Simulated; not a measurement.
Reactions of C₂H₆F₂Sn (`C[CH](F)[SnH2][F]`).

Isolated molecules relaxed with PBE0-D4/def2-TZVP; ΔE leaves out vibrations. CBS: MP2 limit from def2 TZ/QZ plus the TZ coupled-cluster correction, frozen cores. This one scheme is used for every species, atoms too. DFT in def2-TZVPP. No spin–orbit coupling; open shells (•) take unrestricted orbitals. Spin–orbit coupling would lower the free atoms: a little for C, F; strongly for Sn. Elements past krypton have def2 core potentials. Bonds to As, Br, Sn are less sure, by a few kJ/mol each and by 10 to 20 or more in all where they break to atoms, as the def2 sets lack core-valence functions. Scalar relativity is left out up to krypton. One conformer a species, not always the lowest.

```tsv
reaction	ωB97M-V (kcal/mol)	B2PLYP (kcal/mol)
`C[CH](F)[SnH2][F]` + HBr → `[F][SnH2][Br]` + `CCF`	-33.6	-34.7
`C[CH](F)[SnH2][F]` → `C[CH2][SnH]([F])[F]`	-38.1	-39.7
`C[CH](F)[SnH2][F]` + `O[AsH2]` → `CO[AsH2]` + `F[CH2][SnH2][F]`	13.7	12.9
`C[CH](F)[SnH2][F]` + acetylene → `C#CC(C)F` + `[F][SnH3]`	-3.3	-3.7
`C[CH](F)[SnH2][F]` + `NC(F)S` → `CSC(N)F` + `F[CH2][SnH2][F]`	1.0	0.7
`C[CH](F)[SnH2][F]` + ethylmethylamine → `C[CH2][SnH2][F]` + `CNC(C)F`	-15.8	-15.7
`C[CH](F)[SnH2][F]` + H₂ → `C[CH2][SnH2][F]` + H–F	-25.8	-26.9
`C[CH](F)[SnH2][F]` → 2 C• + 2 F• + 6 H• + Sn•	899.5	886.9
`C[CH](F)[SnH2][F]` + CH₄ → `[CH3][SnH2][F]` + `CCF`	-4.7	-5.3
`C[CH](F)[SnH2][F]` + H₂ → `F[CH2][SnH2][F]` + CH₄	-13.0	-14.5
```

(1) Give the CCSD(T)/CBS values in the same order. (Best estimate.)

Largest T1 diagnostic: 0.014, for `[F][SnH3]`.

Results:

(1) Computed: -33.8, -41.1, 14.5, -1.4, 1.1, -15.8, -28.8, 903.6, -5.1, -12.5 kcal/mol.

Wall times of runs on species here (2 to 13 atoms): PBE0-D4/def2-TZVPP single point (20 runs), 0.05 to 5.5 s each on 2 to 4 threads; CCSD(T)/def2-TZVPP single point (20 runs), 0.1 s to 10 min each on 2 to 4 threads, plus one NVIDIA H100 GPU for one of the runs. They ran on various AMD EPYC, Arm Neoverse and Intel Xeon processors (where recorded). Some hosts and some GPUs were shared, and the program was a development build.
